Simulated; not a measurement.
Es24+, 75 electrons, occupied as [Xe] 4f14 5d7. Calculated with a radial shooting solver on a logarithmic mesh with Libxc functionals: Dirac Kohn-Sham, PBE, spin-unpolarised, spherical densities, finite nucleus; open shells fill j = l - 1/2 first; Fermi nuclear charge, rms radius 5.85 fm (estimated from 0.836 A^(1/3) + 0.57 fm).

Spin-orbit splittings of the eigenvalues, e(l+1/2) - e(l-1/2), with zeta = 2 splitting/(2l+1) and mean radii in bohr:

[
 {"shell": "2p", "occ.": "6", "splitting (eV)": "5549", "zeta (eV)": "3699", "<r> j=l-1/2": "0.04025", "<r> j=l+1/2": "0.05148"},
 {"shell": "3p", "occ.": "6", "splitting (eV)": "1304", "zeta (eV)": "869.5", "<r> j=l-1/2": "0.1228", "<r> j=l+1/2": "0.1429"},
 {"shell": "3d", "occ.": "10", "splitting (eV)": "252.6", "zeta (eV)": "101.1", "<r> j=l-1/2": "0.1226", "<r> j=l+1/2": "0.1284"},
 {"shell": "4p", "occ.": "6", "splitting (eV)": "355.3", "zeta (eV)": "236.9", "<r> j=l-1/2": "0.2799", "<r> j=l+1/2": "0.3178"},
 {"shell": "4d", "occ.": "10", "splitting (eV)": "63.79", "zeta (eV)": "25.52", "<r> j=l-1/2": "0.3112", "<r> j=l+1/2": "0.3220"},
 {"shell": "4f", "occ.": "14", "splitting (eV)": "17.81", "zeta (eV)": "5.089", "<r> j=l-1/2": "0.3038", "<r> j=l+1/2": "0.3089"},
 {"shell": "5p", "occ.": "6", "splitting (eV)": "101.3", "zeta (eV)": "67.53", "<r> j=l-1/2": "0.5740", "<r> j=l+1/2": "0.6386"},
 {"shell": "5d", "occ.": "7", "splitting (eV)": "17.19", "zeta (eV)": "6.875", "<r> j=l-1/2": "0.6717", "<r> j=l+1/2": "0.6894"}
]

Cost: the calculation behind this needed 0.12 s of wall time on one thread (processor not recorded).
